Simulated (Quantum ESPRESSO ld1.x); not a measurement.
Results of a calculation; reference values are marked as such.
Question: Species: Fr20+. Configuration: [Kr] 4d10 4f14 5s2 5p5. Code: ld1.x of Quantum ESPRESSO 7.5. Model: non-relativistic Kohn-Sham, LDA (Slater exchange, VWN5 correlation), spin-unpolarised, spherical densities, point nucleus; relativity is left out, which matters for an element this heavy. Some entries of the table are withheld. Estimate them.

orbital,occ.,eigenvalue (eV),<1/r> (bohr^-1),r(max) (bohr)
1s,2,-89795.863,86.40,0.012
2s,2,-15736.299,(1),0.063
2p,6,-15211.729,20.48,0.049
3s,2,-4195.087,8.003,0.170
3p,6,-3941.209,7.967,0.160
3d,10,-3466.267,7.914,0.125
4s,2,-1324.180,3.593,0.373
4p,6,-1209.491,3.516,0.370
4d,10,-996.288,3.362,(2)
4f,14,-703.183,3.112,0.308
5s,2,-569.023,1.751,0.754
5p,5,-522.891,1.685,0.779
5d,0,-440.615,1.552,0.824
6s,0,-317.728,1.031,1.35

Answer: 
(1) 2s <1/r> (bohr^-1): 20.44
(2) 4d r(max) (bohr): 0.358

Time and hardware: the run behind this took 1.2 s on one thread (processor not recorded).
